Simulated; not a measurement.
Reactions of CH$_{7}$ClOSi$_{2}$, SMILES `O[SiH2][SiH2]CCl`.

Program: an electronic-structure code. Geometries: PBE0-D4/def2-TZVP. ΔE: electronic, gas phase. CBS: MP2 limit from def2 TZ/QZ plus the TZ coupled-cluster correction, frozen cores. This one scheme is used for every species. DFT in def2-TZVPP. Triplets are unrestricted, without spin–orbit coupling. For Br, Se outer-core shells are correlated without core-valence functions, which leaves a few kJ/mol of doubt a bond. Scalar relativity is left out up to krypton. One conformer a species, not always the lowest.

| reaction | PBE-D4 (kcal/mol) | CCSD(T)/CBS(def2) (kcal/mol) |
| --- | --- | --- |
| `O[SiH2][SiH2]CCl` → `[CH2]` (triplet) + `O[SiH2][SiH2]Cl` | 75.8 | 73.0 |
| `O[SiH2][SiH2]CCl` + H₂ → `C[SiH2][SiH2]O` + HCl | -21.6 | -22.6 |
| `O[SiH2][SiH2]CCl` → `C[Si](O)([SiH3])Cl` | -47.4 | -48.4 |
| `O[SiH2][SiH2]CCl` + HBr → `ClC[SiH2]Br` + silanol | -20.1 | -24.7 |
| `O[SiH2][SiH2]CCl` + `C=COC` → `C=COCCCl` + `O[SiH2][SiH3]` | 4.3 | 3.5 |
| `O[SiH2][SiH2]CCl` + HCl → `O[SiH2][SiH2]Cl` + `CCl` | -24.3 | -24.9 |
| `O[SiH2][SiH2]CCl` → `CO[SiH]([SiH3])Cl` | -22.7 | -23.3 |
| `O[SiH2][SiH2]CCl` + `[SeH][SiH2]Br` → `O[SiH2][SiH2][SeH]` + `ClC[SiH2]Br` | -2.2 | -2.2 |
| `O[SiH2][SiH2]CCl` → `O[SiH]([SiH3])CCl` | -3.6 | -3.5 |
| `O[SiH2][SiH2]CCl` + silanol → `O[SiH2][SiH2]O[SiH3]` + `CCl` | -23.2 | -25.7 |

Largest T1 diagnostic: 0.012, for `O[SiH2][SiH3]`.

Wall-clock times of runs on species here (2 to 13 atoms): PBE-D4/def2-TZVPP single point (19 runs), 0.1 to 7.5 s each on 2 to 4 threads, plus one NVIDIA H100 GPU for one of the runs; PBE0-D4/def2-TZVP vibrational analysis (15 runs), 0.15 s to 4 min each on 2 to 4 threads. They ran on various AMD EPYC, Arm Neoverse and Intel Xeon processors (where recorded). Some hosts and some GPUs were shared, and the program was a development build.
